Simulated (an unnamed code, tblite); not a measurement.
Forces on BCl2(NCO) (BCNCl2O) at its r2SCAN-D4/def2-SVP geometry. Total charge 0; singlet.

The xTB rows come from tblite.

GFN1-xTB (tblite), largest force 1.86 eV/Å:

```xyz
6
positions Å, forces eV/Å
B     0.689    0.418   -0.593    0.635    0.397   -0.548
Cl    0.940    2.157   -0.530   -0.150   -0.361    0.083
Cl    1.650   -0.553   -1.698   -0.270    0.098    0.280
N    -0.269   -0.189    0.231   -1.286   -0.770    1.106
C    -1.101   -0.676    0.947    0.287    0.178   -0.247
O    -1.909   -1.156    1.642    0.785    0.458   -0.674
```

GFN2-xTB (tblite), largest force 2.19 eV/Å:

```
B 0.154 0.094 -0.134
Cl -0.146 -0.689 0.021
Cl -0.423 0.338 0.471
N -0.350 -0.199 0.299
C -0.750 -0.435 0.644
O 1.515 0.891 -1.301
```

B97M-V/def2-TZVP (unnamed code), largest force 0.89 eV/Å:

```
B -0.140 -0.076 0.120
Cl -0.042 -0.316 -0.014
Cl -0.175 0.179 0.203
N -0.524 -0.318 0.449
C 0.263 0.167 -0.228
O 0.618 0.364 -0.529
```

Time and hardware: 3 timed runs behind this (inputs of 6 atoms) needed up to 6 s of wall time each, on 1 to 4 threads of Arm Neoverse V2. The hosts were shared, and the unnamed code was a development build.
